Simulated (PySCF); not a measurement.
# NMR parameters of Cu(IMe)(CF3)

Cu(IMe)(CF3), C6H8CuF3N2, point group C1.

Geometry:
```tsv
atom	x (Å)	y (Å)	z (Å)
Cu1	0.029	-0.019	-1.659
C2	0.013	0.009	0.254
N3	0.679	0.844	1.087
C4	1.569	1.888	0.630
C5	0.398	0.567	2.407
C6	-0.475	-0.476	2.404
N7	-0.693	-0.797	1.082
C8	-1.558	-1.859	0.620
H9	1.222	2.872	0.977
H10	2.591	1.713	0.995
H11	1.572	1.873	-0.467
H12	0.833	1.126	3.231
H13	-0.948	-1.007	3.225
H14	-1.535	-1.861	-0.477
H15	-1.207	-2.833	0.990
H16	-2.591	-1.692	0.958
C17	0.002	-0.070	-3.617
F18	-1.084	-0.721	-4.133
F19	1.069	-0.699	-4.189
F20	-0.024	1.156	-4.218
```

GIAO calculations in PySCF 2.14.0 with density-fitted response routines on the PBE0-D3(BJ)/def2-SVP structure: isolated species, non-relativistic, equivalent atoms averaged; basis pcSseg-1 (pcSseg-2 on Cu).

Task: Give the isotropic shieldings (ppm) with B3LYP, PBE, PBE0.

Result: 
```
                 atoms                          environment  B3LYP    PBE   PBE0
                   Cu1                     Cu bonded to 2 C   1057    886   1102
           F18/F19/F20                 fluorine bonded to C  223.3  204.6  228.8
                 N3/N7               nitrogen bonded to 3 C   50.2   54.6   56.8
                    C2             carbon bonded to Cu, 2 N  -12.3    0.0   -4.8
                   C17             carbon bonded to Cu, 3 F   24.9   24.6   33.5
                 C5/C6             carbon bonded to C, N, H   52.9   57.2   58.4
                 C4/C8              carbon bonded to N, 3 H  140.4  141.1  145.7
               H12/H13  hydrogen on a carbon bonded to C, N  24.60  24.52  24.39
H9/H10/H11/H14/H15/H16     hydrogen on a carbon bonded to N  27.53  27.33  27.40
    HOMO–LUMO gap (eV)                                    –   4.97   3.16   5.37
```

Task: And the chemical shifts, against references computed in the same way?

Result: 
```json
{"atoms": "F18/F19/F20", "nucleus, reference": "$^{19}$F, CFCl3", "B3LYP": "-51.3", "PBE": "-59.9", "PBE0": "-51.5"}
{"atoms": "N3/N7", "nucleus, reference": "$^{15}$N, NH3", "B3LYP": "213.3", "PBE": "210.4", "PBE0": "208.8"}
{"atoms": "C2", "nucleus, reference": "$^{13}$C, TMS", "B3LYP": "191.5", "PBE": "180.0", "PBE0": "189.2"}
{"atoms": "C17", "nucleus, reference": "$^{13}$C, TMS", "B3LYP": "154.4", "PBE": "155.4", "PBE0": "150.9"}
{"atoms": "C5/C6", "nucleus, reference": "$^{13}$C, TMS", "B3LYP": "126.4", "PBE": "122.8", "PBE0": "126.0"}
{"atoms": "C4/C8", "nucleus, reference": "$^{13}$C, TMS", "B3LYP": "38.9", "PBE": "38.9", "PBE0": "38.7"}
{"atoms": "H12/H13", "nucleus, reference": "$^{1}$H, TMS", "B3LYP": "6.79", "PBE": "6.68", "PBE0": "6.88"}
{"atoms": "H9/H10/H11/H14/H15/H16", "nucleus, reference": "$^{1}$H, TMS", "B3LYP": "3.86", "PBE": "3.87", "PBE0": "3.87"}
```

Task: Which part of the shielding of Cu1 depends on the functional?

Result: Diamagnetic: B3LYP 2409, PBE 2409, PBE0 2410 ppm; paramagnetic: B3LYP -1353, PBE -1523, PBE0 -1308 ppm. The diamagnetic part, set mainly by inner electrons, hardly moves; the paramagnetic part goes with low-lying magnetically allowed excitations and carries the spread.

Unscaled 19F shifts against computed CFCl3 carry errors that often reach 10 to 50 ppm. Experimental scales use liquid or dissolved standards, which lie at an offset from isolated NH3 (liquid NH3: subtract about 20 ppm). Unscaled 15N shifts of sp2 nitrogen come out 20 to 40 ppm too high even then.

Wall time of the runs with 20 atoms in the input: B3LYP/pcSseg-1 Cu:pcSseg-2 NMR shielding, 98 s; PBE0/pcSseg-1 Cu:pcSseg-2 NMR shielding, 2.6 min; PBE/pcSseg-1 Cu:pcSseg-2 NMR shielding, 2.9 min. They ran on one thread of Arm Neoverse V1. The times give a sense of scale, and aren't a controlled comparison. The hosts were shared with other jobs.
